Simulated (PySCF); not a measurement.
PySCF input for In(H)2(Me)(HOMe) (C₂H₉InO), SMILES OC.[CH3][InH2] (of its parts, which are bonded in the computed structure), neutral, multiplicity 1, PBE0-D3(BJ)/def2-SVP. Geometry optimised at PBE0-D3(BJ)/def2-SVP. The structure was generated by enumeration; whether it is a known compound was not checked. The def2 effective core potentials stand for the cores of In; spin–orbit coupling is left out.

```python
import numpy as np
from pyscf import gto, scf, dft, df
from pyscf.hessian import thermo

mol = gto.M(
    atom='''
    In    0.51030163   -0.01162498    0.44076854
    H     0.64655871   -1.75667840    0.39790281
    H     1.89582488    0.93286041   -0.05142948
    C    -1.12845795    0.89509684    1.53880109
    H    -1.25889392    1.94889851    1.25287623
    H    -0.92904142    0.85517660    2.62100901
    H    -2.07059081    0.35718768    1.35315901
    C    -1.37395577   -0.85146762   -2.18588377
    O    -0.45214972    0.13117639   -1.75394064
    H    -1.83456309   -0.56660953   -3.14539160
    H    -2.16360724   -0.90956574   -1.42540712
    H    -0.90606267   -1.84553372   -2.27807440
    H     0.24727590    0.24270161   -2.40828199
    ''',
    basis='def2-SVP',
    ecp={'In': 'def2-svp'},
    charge=0,
    spin=0,
    max_memory=1600,
    verbose=3,
)
mf = dft.RKS(mol, xc='pbe0').density_fit(auxbasis='def2-universal-jkfit')
mf.disp = 'd3bj'
mf.grids.level = 3
mf.conv_tol = 1e-11
mf.max_cycle = 100
mf.kernel()

# analytic Hessian; the response equations are solved on a coarser grid
h, args, fine = mf.Hessian(), (mf.mo_energy, mf.mo_coeff, mf.mo_occ), mf.grids
h.max_memory = max(150, 2.5e-5 * df.make_auxmol(mol, mf.with_df.auxbasis).nao * mol.nelec[0] * (mol.nelec[0] + mol.nao))  # MB; small integral blocks
h1ao = h.make_h1(mf.mo_coeff, mf.mo_occ)
mf.grids = dft.Grids(mol).set(level=1).build(with_non0tab=True)
mo1, mo_e1 = h.solve_mo1(*args, h1ao)
mf.grids = fine
hess = h.hess_elec(*args, mo1, mo_e1, h1ao) + h.hess_nuc()
if mf.do_disp():
    hess += h.get_dispersion()
for i in range(mol.natm):  # the analytic DFT Hessian lacks the response of the grid: restore translational invariance
    hess[i, i] -= hess[i].sum(axis=0)
hess = (hess + hess.transpose(1, 0, 3, 2)) / 2
vib = thermo.harmonic_analysis(mol, hess, imaginary_freq=False)
thermo.dump_normal_mode(mol, vib)
th = thermo.thermo(mf, vib['freq_au'][vib['freq_au'] > 0], 298.15, 101325)
thermo.dump_thermo(mol, th)
g0 = mf.nuc_grad_method().set(verbose=0).kernel()

# dipole derivatives [dipole axis, atom, xyz] from the same response
r, irp = mol.intor('int1e_r'), mol.intor('int1e_irp').reshape(3, 3, mol.nao, mol.nao)
sl, dm0, ok = mol.aoslice_by_atom(), np.array(mf.make_rdm1()), []
dmu = np.einsum('a,xt->xat', mol.atom_charges(), np.eye(3))
for a, (_, _, p0, p1) in enumerate(sl):
    dmu[:, a] += 2 * np.einsum('xtij,ij->xt', irp[:, :, :, p0:p1], dm0.reshape(-1, mol.nao, mol.nao).sum(0)[:, p0:p1])
    for u, c, occ, f in [(mo1, mf.mo_coeff, mf.mo_occ, 4)]:
        dmu[:, a] -= f * np.einsum('tui,xuv,vi->xt', u[a], r, c[:, occ > 0], optimize=True)
L = vib['norm_mode']
ir = 974.8801 * (np.einsum('xat,kat->kx', dmu, L) ** 2).sum(1)       # km/mol
apt = np.einsum('xax->a', dmu) / 3

# polarisability derivatives from nuclear gradients in small electric fields
h0, F = mf.get_hcore(), 0.005
def in_field(f, guess):
    m = mf.copy()
    m.verbose, m.conv_tol, m.conv_tol_grad = 0, 1e-11, 2e-7
    m.get_hcore = lambda *a: h0 + np.einsum('x,xij->ij', f, r)
    m.kernel(guess)
    ok.append(m.converged)
    dm = np.array(m.make_rdm1())
    g = m.nuc_grad_method().kernel() - np.outer(mol.atom_charges(), f)
    for a, (_, _, p0, p1) in enumerate(sl):
        g[a] -= 2 * np.einsum('x,xtij,ij->t', f, irp[:, :, :, p0:p1], dm[:, p0:p1])
    return g, -np.einsum('xij,ij->x', r, dm), dm
E = np.eye(3) * F
g0, _, dm0 = in_field(np.zeros(3), dm0)
gp = [in_field(e, dm0) for e in E]
gm = [in_field(-e, 2 * dm0 - p[2]) for e, p in zip(E, gp)]
alpha = np.array([(p[1] - q[1]) / (2 * F) for p, q in zip(gp, gm)])  # bohr^3
check = abs(np.array([-(p[0] - q[0]) / (2 * F) for p, q in zip(gp, gm)]) - dmu).max()
print('static polarisability / bohr^3:', alpha.round(3))
print('largest difference of analytic and finite-field dipole derivatives / e:', check)
da = np.zeros((3, 3, mol.natm, 3))
for x in range(3):
    da[x, x] = -(gp[x][0] + gm[x][0] - 2 * g0) / F**2
for x, y in ((0, 1), (0, 2), (1, 2)):
    up, down = in_field(E[x] + E[y], gp[x][2] + gp[y][2] - dm0), in_field(-E[x] - E[y], gm[x][2] + gm[y][2] - dm0)
    both = -(up[0] + down[0] - 2 * g0) / F**2
    da[x, y] = da[y, x] = (both - da[x, x] - da[y, y]) / 2
aq = np.einsum('xyat,kat->kxy', da, L) * 0.529177210903**2           # A^2/amu^1/2
a = np.einsum('kxx->k', aq) / 3
g2 = 1.5 * (aq**2).sum((1, 2)) - 4.5 * a**2
raman, depol = 45 * a**2 + 7 * g2, 3 * g2 / (45 * a**2 + 4 * g2 + 1e-12)
print('mode   freq/cm-1   IR/(km/mol)   Raman/(A^4/amu)   depolarisation')
for k, w in enumerate(vib['freq_wavenumber']):
    print(f'{k + 1:4d} {w:11.2f} {ir[k]:13.3f} {raman[k]:17.3f} {depol[k]:16.3f}')
print('max |gradient| / (hartree/bohr):', abs(g0).max())
print('APT charges:', apt.round(4))
```

Output:

```
converged SCF energy = -346.647512287718

WARN: DFTD3 does not support analytical Hessian, using finite difference


WARN: Mole.unit (angstrom) is changed to Bohr

Mode                                 0                   1                   2
Irrep
Freq [cm^-1]                       24.7161             31.4971             86.9401
Reduced mass [au]                   2.1550              1.0813              1.4781
Force const [Dyne/A]                0.0008              0.0006              0.0066
Char temp [K]                      35.5610             45.3173            125.0875
Normal mode                   x     y     z       x     y     z       x     y     z
       0  In                -0.01 -0.00 -0.00   -0.01 -0.01  0.00   -0.02  0.01 -0.01
       1   H                -0.09 -0.01 -0.01   -0.01 -0.01 -0.01   -0.04  0.00 -0.07
       2   H                 0.00 -0.06 -0.08   -0.01 -0.01 -0.01   -0.01 -0.00 -0.01
       3   C                 0.09  0.07  0.08    0.03  0.02  0.02    0.05 -0.03  0.11
       4   H                 0.22  0.13  0.22   -0.28 -0.12 -0.37    0.03 -0.02  0.17
       5   H                 0.05 -0.10  0.08    0.30  0.52 -0.01    0.14 -0.07  0.10
       6   H                 0.02  0.21 -0.01    0.11 -0.26  0.47    0.03 -0.02  0.17
       7   C                 0.09 -0.07 -0.08    0.03 -0.00 -0.04    0.02 -0.01  0.02
       8   O                -0.06  0.03  0.02   -0.01  0.02  0.01    0.05 -0.01 -0.05
       9   H                 0.06 -0.06 -0.06    0.03  0.01 -0.03    0.28 -0.22 -0.17
      10   H                 0.09 -0.26 -0.09    0.03 -0.06 -0.05   -0.16  0.31 -0.15
      11   H                 0.24  0.00 -0.16    0.08  0.02 -0.07   -0.09 -0.10  0.41
      12   H                -0.07  0.19  0.04   -0.01  0.07  0.02    0.15 -0.21  0.02
Mode                                 3                   4                   5
Irrep
Freq [cm^-1]                      106.7240            144.8343            235.5915
Reduced mass [au]                   2.8779              1.8291              4.2383
Force const [Dyne/A]                0.0193              0.0226              0.1386
Char temp [K]                     153.5520            208.3842            338.9637
Normal mode                   x     y     z       x     y     z       x     y     z
       0  In                -0.00 -0.01 -0.01   -0.02  0.00 -0.02   -0.01 -0.00 -0.03
       1   H                -0.10 -0.02 -0.14   -0.08 -0.00 -0.04    0.13  0.01  0.15
       2   H                 0.07 -0.06  0.11    0.03 -0.02  0.08   -0.09  0.05 -0.17
       3   C                -0.02  0.01 -0.06    0.02 -0.01  0.06    0.00  0.00 -0.01
       4   H                -0.00  0.00 -0.10    0.01  0.00  0.11    0.00  0.00 -0.01
       5   H                -0.05  0.04 -0.05    0.11 -0.04  0.05   -0.00 -0.00 -0.01
       6   H                -0.02  0.01 -0.07    0.00  0.01  0.12   -0.00  0.01 -0.01
       7   C                 0.08 -0.03  0.15    0.03  0.01  0.08    0.04  0.04  0.03
       8   O                -0.02  0.12  0.02    0.12 -0.03 -0.03    0.05 -0.05  0.19
       9   H                 0.07 -0.21  0.09   -0.29  0.16  0.27    0.17  0.14 -0.00
      10   H                 0.07  0.02  0.14    0.27 -0.16  0.32   -0.05  0.04 -0.06
      11   H                 0.17  0.00  0.31    0.04  0.05 -0.24   -0.01  0.02  0.01
      12   H                -0.03  0.10  0.00    0.07 -0.07 -0.09    0.06  0.06  0.22
Mode                                 6                   7                   8
Irrep
Freq [cm^-1]                      334.2524            370.8921            437.6274
Reduced mass [au]                   1.0724              1.1385              1.0793
Force const [Dyne/A]                0.0706              0.0923              0.1218
Char temp [K]                     480.9148            533.6311            629.6485
Normal mode                   x     y     z       x     y     z       x     y     z
       0  In                -0.01 -0.01  0.00   -0.00 -0.01  0.01    0.00 -0.00 -0.00
       1   H                 0.62  0.06 -0.15    0.14 -0.01  0.55    0.02 -0.00  0.38
       2   H                -0.33  0.54  0.08   -0.19 -0.08 -0.67   -0.00  0.04  0.08
       3   C                 0.01  0.03 -0.00    0.00 -0.00 -0.00   -0.03  0.02  0.02
       4   H                 0.21  0.04 -0.08   -0.06 -0.01  0.01   -0.06  0.03  0.09
       5   H                 0.03  0.09 -0.00   -0.03 -0.03  0.00    0.07 -0.04 -0.00
       6   H                -0.09  0.20  0.05    0.04 -0.07 -0.04   -0.05  0.02  0.09
       7   C                 0.00  0.00  0.01    0.02  0.01  0.02    0.00  0.00  0.02
       8   O                 0.01  0.02 -0.03   -0.00  0.06 -0.06    0.04 -0.03 -0.02
       9   H                -0.03 -0.02  0.02   -0.06 -0.05  0.04    0.06 -0.05 -0.03
      10   H                 0.02  0.02  0.03    0.07 -0.00  0.08   -0.04  0.13 -0.02
      11   H                 0.00  0.00  0.02    0.05  0.03  0.02   -0.06 -0.04  0.11
[...]
Char temp [K]                    2477.8804           2504.4214           4383.6616
Normal mode                   x     y     z       x     y     z       x     y     z
       0  In                 0.00  0.01 -0.00    0.01  0.00 -0.00    0.00 -0.00  0.00
       1   H                 0.09 -0.87 -0.02   -0.01  0.47 -0.00    0.00  0.00 -0.00
       2   H                -0.39 -0.22  0.13   -0.68 -0.49  0.24   -0.00  0.00 -0.00
       3   C                 0.00  0.00 -0.00   -0.00  0.00  0.00    0.00 -0.00 -0.00
       4   H                -0.02  0.01  0.02    0.01  0.00 -0.01   -0.00  0.01 -0.00
       5   H                 0.00  0.01 -0.00    0.01 -0.00  0.00    0.00 -0.00  0.01
       6   H                 0.01 -0.00 -0.01    0.01 -0.01 -0.02   -0.01 -0.00 -0.00
       7   C                 0.00  0.00  0.00   -0.00 -0.00  0.00   -0.02 -0.04 -0.03
       8   O                -0.00 -0.00 -0.00    0.00  0.00  0.00   -0.00 -0.00 -0.00
       9   H                -0.00 -0.01 -0.00    0.00  0.01  0.00    0.25 -0.17  0.53
      10   H                -0.01  0.00 -0.01   -0.00 -0.00 -0.00    0.28  0.02 -0.27
      11   H                -0.01  0.00 -0.01    0.00  0.00  0.00   -0.29  0.59  0.05
      12   H                 0.00  0.01  0.01    0.01  0.01  0.01   -0.01 -0.00  0.00
Mode                                27                  28                  29
Irrep
Freq [cm^-1]                     3058.3620           3139.6045           3162.5711
Reduced mass [au]                   1.0331              1.1089              1.1020
Force const [Dyne/A]                5.6933              6.4403              6.4941
Char temp [K]                    4400.3020           4517.1918           4550.2357
Normal mode                   x     y     z       x     y     z       x     y     z
       0  In                 0.00 -0.00 -0.00   -0.00 -0.00 -0.00   -0.00 -0.00 -0.00
       1   H                -0.00  0.00  0.00    0.00  0.00  0.00    0.00  0.00 -0.00
       2   H                -0.00  0.00  0.00    0.00  0.00 -0.00    0.00  0.00 -0.00
       3   C                -0.04  0.02  0.03   -0.00  0.00 -0.00   -0.05 -0.01 -0.07
       4   H                 0.05 -0.51  0.15   -0.00 -0.00  0.00    0.00 -0.11  0.02
       5   H                -0.12  0.03 -0.57    0.00 -0.00  0.00    0.12 -0.03  0.70
       6   H                 0.49  0.30  0.11    0.00  0.00  0.00    0.53  0.31  0.10
       7   C                -0.00 -0.00 -0.00    0.05 -0.06  0.04    0.00  0.00 -0.00
       8   O                 0.00  0.00  0.00   -0.00  0.00 -0.00    0.00  0.00  0.00
       9   H                 0.00 -0.00  0.00   -0.27  0.18 -0.60    0.00 -0.00  0.00
      10   H                 0.00  0.00 -0.00   -0.02 -0.01  0.04   -0.01 -0.00  0.01
      11   H                -0.00  0.01  0.00   -0.29  0.58  0.06   -0.00  0.00 -0.00
      12   H                -0.00  0.00 -0.00   -0.00  0.00 -0.00    0.00 -0.00 -0.00
Mode                                30                  31                  32
Irrep
Freq [cm^-1]                     3176.1338           3183.6855           3877.5447
Reduced mass [au]                   1.1042              1.1050              1.0672
Force const [Dyne/A]                6.5626              6.5987              9.4538
Char temp [K]                    4569.7494           4580.6146           5578.9235
Normal mode                   x     y     z       x     y     z       x     y     z
       0  In                 0.00  0.00 -0.00   -0.00 -0.00  0.00   -0.00 -0.00 -0.00
       1   H                 0.00 -0.00 -0.00    0.00  0.00  0.00    0.00 -0.00  0.00
       2   H                -0.00 -0.00  0.00    0.00  0.00 -0.00    0.00  0.00 -0.00
       3   C                 0.02  0.08 -0.03   -0.00 -0.00 -0.00   -0.00  0.00  0.00
       4   H                 0.09 -0.76  0.21   -0.00  0.00 -0.00   -0.00 -0.00 -0.00
       5   H                 0.05  0.01  0.26    0.00 -0.00  0.01   -0.00  0.00  0.00
       6   H                -0.39 -0.21 -0.09    0.01  0.00  0.00    0.00 -0.00 -0.00
       7   C                -0.00  0.00  0.00   -0.05  0.01  0.07    0.00 -0.00 -0.00
       8   O                 0.00 -0.00  0.00    0.00 -0.00 -0.00    0.04  0.01 -0.04
       9   H                -0.00  0.00 -0.00   -0.12  0.08 -0.24   -0.00 -0.00 -0.00
      10   H                 0.00  0.00 -0.00    0.62  0.04 -0.61   -0.01 -0.00  0.01
      11   H                 0.00 -0.00 -0.00    0.10 -0.21 -0.01   -0.00 -0.00 -0.00
      12   H                 0.00  0.00  0.00   -0.00  0.00  0.01   -0.70 -0.12  0.66
temperature 298.1500 [K]
pressure 101325.00 [Pa]
Rotational constants [GHz] 5.81881 2.09183 1.71231
Symmetry number 1
Zero-point energy (ZPE) 0.10059 [Eh]   264104.492 [J/mol]
                           tot       elec      trans        rot        vib
Entropy [J/mol/K]       408.355      0.000    172.343    113.537    122.475
Cv [J/mol/K]            120.081      0.000     12.472     12.472     95.137
Cp [J/mol/K]            128.395      0.000     20.786     12.472     95.137
Internal energy [J/mol]                      3718.434   3718.434 280677.194
Internal energy [Eh]   -346.53778  -346.64751
Enthalpy [J/mol]                             6197.391   3718.434 280677.194
Enthalpy [Eh]          -346.53683
Gibbs free energy [J/mol]                  -45186.676 -30132.546 244161.223
Gibbs free energy [Eh] -346.58320
static polarisability / bohr^3: [[64.102 -0.503 -4.05 ]
 [-0.504 60.341  4.949]
 [-4.039  4.954 61.238]]
largest difference of analytic and finite-field dipole derivatives / e: 0.0009954648120633625
mode   freq/cm-1   IR/(km/mol)   Raman/(A^4/amu)   depolarisation
   1       24.72         1.180             1.088            0.738
   2       31.50         0.165             0.164            0.724
   3       86.94         4.195             1.579            0.746
   4      106.72         1.656             1.018            0.717
   5      144.83         1.944             0.410            0.673
   6      235.59        21.313             1.704            0.712
   7      334.25        44.802             6.015            0.746
   8      370.89        24.078            16.779            0.749
   9      437.63       137.011             5.414            0.748
  10      495.43        49.639            16.875            0.164
  11      543.52        79.927             6.619            0.737
  12      622.18       177.025            26.485            0.713
  13      698.77       123.710             1.703            0.683
  14      724.18        74.342             2.439            0.739
  15     1082.80        36.618             3.424            0.485
  16     1106.00       102.546             5.561            0.271
  17     1178.48         0.500             3.390            0.750
  18     1182.16         2.062            11.985            0.129
  19     1350.73        20.850             1.162            0.648
  20     1431.75         0.607             9.221            0.746
  21     1432.93         0.960             8.194            0.743
  22     1466.87         3.473            11.203            0.750
  23     1475.14         9.512             9.822            0.746
  24     1483.26         7.615            13.300            0.747
  25     1722.21       365.269            89.525            0.564
  26     1740.66       192.416           236.031            0.093
  27     3046.80        38.257           124.599            0.039
  28     3058.36        13.216           141.451            0.005
  29     3139.60        20.280            81.276            0.683
  30     3162.57         9.854            96.284            0.748
  31     3176.13         7.930            94.174            0.747
  32     3183.69         6.419            41.293            0.726
  33     3877.54        91.029            53.140            0.195
max |gradient| / (hartree/bohr): 3.546661996226206e-05
APT charges: [ 1.2212 -0.4025 -0.3998 -0.3488 -0.0119 -0.0044 -0.016   0.4246 -0.7284
 -0.0285  0.0279 -0.0147  0.2812]
```

The run converged.
